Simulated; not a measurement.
`CCO[SiH2]P` + `C#CBO` → `C#C[SiH2]P` + `CCOBO`  (redistribution)

Computed with an electronic-structure code on PBE0-D4/def2-TZVP structures; ΔE is electronic, products minus reactants. CBS: MP2 limit from def2 TZ/QZ plus the TZ coupled-cluster correction, frozen cores. Functionals use def2-TZVPP. Each species was taken in one conformer, which may not be the lowest.

| level | ΔE (kcal/mol) | difference from CCSD(T)/CBS |
| --- | --- | --- |
| r2SCAN-D4 | -9.0 | 0.0 |
| PBE0-D4 | -9.5 | -0.5 |
| ωB97M-V | -9.1 | -0.1 |
| PBE | -9.5 | -0.5 |
| PBE0 | -9.6 | -0.6 |
| HF/def2-TZVPP | -8.6 | 0.4 |
| MP2/def2-TZVPP | -9.4 | -0.4 |
| CCSD/def2-TZVPP | -9.3 | -0.3 |
| HF/def2-QZVPP | -8.3 | 0.7 |
| HF/CBS(def2) | -8.3 | 0.7 |
| CCSD(T)/CBS | -9.0 | 0 |

Largest T1 diagnostic among the species: 0.015.

In def2-TZVPP, CCSD(T) changes the Hartree–Fock value by −0.9 kcal/mol (the triples alone add −0.1 kcal/mol) and MP2 changes it by −0.9 kcal/mol.

CCSD(T)/CBS has its own doubt, a few kJ/mol and more with outer-core shells, so smaller differences from it don't rank the levels.

Wall-clock times of runs on species here (7 to 14 atoms): PBE0-D4/def2-TZVPP single point (4 runs), 1.7 to 4.2 s each; CCSD(T)/def2-TZVPP single point (4 runs), 27 s to 6.5 min each. They ran on 2 to 4 threads of various Arm Neoverse and Intel Xeon processors. The hosts were shared, and the program was a development build.
